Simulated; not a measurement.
`[SiH3]O[CH2][ZnH]` + `[OH][GeH]` → `[SiH3][O][GeH]` + `O[CH2][ZnH]` at 700 K and 1 bar (ligand exchange at the Si–O bond).

Gas-phase electronic energies from the program, PBE0-D4/def2-TZVP geometries. CBS: MP2 limit from def2 TZ/QZ plus the TZ coupled-cluster correction, frozen cores. For Ge outer-core shells are correlated without core-valence functions, which leaves a few kJ/mol of doubt a bond. Scalar relativity is left out up to krypton. Each species was taken in one conformer, which may not be the lowest.

| species | CCSD(T)/CBS energy (Eh) | H − E (kJ/mol) | S (J/(mol·K)) |
| --- | --- | --- | --- |
| `[SiH3]O[CH2][ZnH]` | -2184.28160 | 239.7 | 466.7 |
| `[OH][GeH]` | -2152.47759 | 86.1 | 302.2 |
| `[SiH3][O][GeH]` | -2442.79250 | 150.9 | 403.6 |
| `O[CH2][ZnH]` | -1893.96502 | 175.9 | 372.4 |

H − E and S are ideal-gas, rigid-rotor, harmonic terms from PBE0-D4/def2-TZVP, for one conformer and one mirror image of each species. 1 Eh = 2625.50 kJ/mol, R = 8.31446 J/(mol·K).

Task: By hand: ΔE, ΔH, ΔS and ΔG.

Result: ΔE = (-2442.79250) + (-1893.96502) − (-2184.28160) − (-2152.47759) = 0.00167 Eh = 4.4 kJ/mol. Δ(H − E) = 150.9 + 175.9 − 239.7 − 86.1 = 1.0, so ΔH = 5.4 kJ/mol. ΔS = 403.6 + 372.4 − 466.7 − 302.2 = 7.1 J/(mol·K). ΔG = 5.4 − 700 × (7.1)/1000 = 0.4 kJ/mol.

Task: By hand: the equilibrium constant, and the temperature at which ΔG would vanish if ΔH and ΔS stayed fixed.

Result: log₁₀ K = −ΔG/(RT ln 10) = 0.0. ΔG = 0 at ΔH/ΔS = 761 K, though so small a ΔH makes that figure unsure.

TΔS isn't small against ΔH here. The sign of ΔG lies within the doubt. A doubt of 5 kJ/mol in ΔE shifts log₁₀ K by 0.4 here. Other conformers and mirror images would add mixing entropy, several J/(mol·K) or more a flexible species. Modes under 60 cm⁻¹, often nearly free rotors, make the harmonic entropy too high. These are equilibria of isolated gas molecules and say nothing of rates. Largest T1 diagnostic: 0.016 (customary marks: 0.02 for closed shells, 0.045 for open ones).

Wall-clock times of runs on species here (4 to 10 atoms): PBE0-D4/def2-TZVP relaxation (4 runs), 7.5 to 26 s each; PBE0-D4/def2-TZVP vibrational analysis (4 runs), 14 s to 2.2 min each. They ran on 2 to 4 threads of various AMD EPYC and Arm Neoverse processors (where recorded). Some hosts were shared, and the program was a development build.
